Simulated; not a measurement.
Cm84+, configuration [Ne] 3s2.

All-electron calculation, scalar-relativistic Kohn-Sham, LDA (Slater exchange, VWN5 correlation), spin-polarised, spherical densities, finite nucleus; Fermi nuclear charge, rms radius 5.8153 fm. Program: a radial shooting solver on a logarithmic mesh with Libxc functionals.

Energy parts (eV):
| part | energy |
|---|---|
| total | -570499.08 |
| kinetic | 726388.65 |
| electron-nucleus | -1327706.66 |
| Hartree | 36036.63 |
| exchange-correlation | -5217.70 |

Orbitals (lengths in bohr, moments of r in powers of bohr; <r^-3> diverges for s and p1/2; r(max) is where P^2 peaks):
orbital  occ.  eigenvalue (eV)  <r^-3>    r(max)      <r>  <1/r>
1s          2        -137257.2       -  0.007515  0.01280  132.5
2s          2        -32676.49       -   0.04495  0.05315  31.65
2p          6        -28276.88   58690   0.03874  0.04987  25.83
3s          2        -13330.01       -    0.1225   0.1292  12.57

The highest occupied level is 3s at -13330.0 eV. The density falls to 0.001 e/bohr^3 at r = 0.39 bohr. For comparison, the ionisation energy in NIST's Atomic Spectra Database is 13350 eV (theoretical). In exact Kohn-Sham theory the highest level is minus the ionisation energy, but local and semilocal functionals leave it too shallow, through self-interaction and a potential that decays too fast; potentials with the right tail come closer.

Beside tabulated values, note that scalar-relativistic runs lack spin-orbit coupling.

The run behind this took 0.09 s of wall time on one thread (processor not recorded).
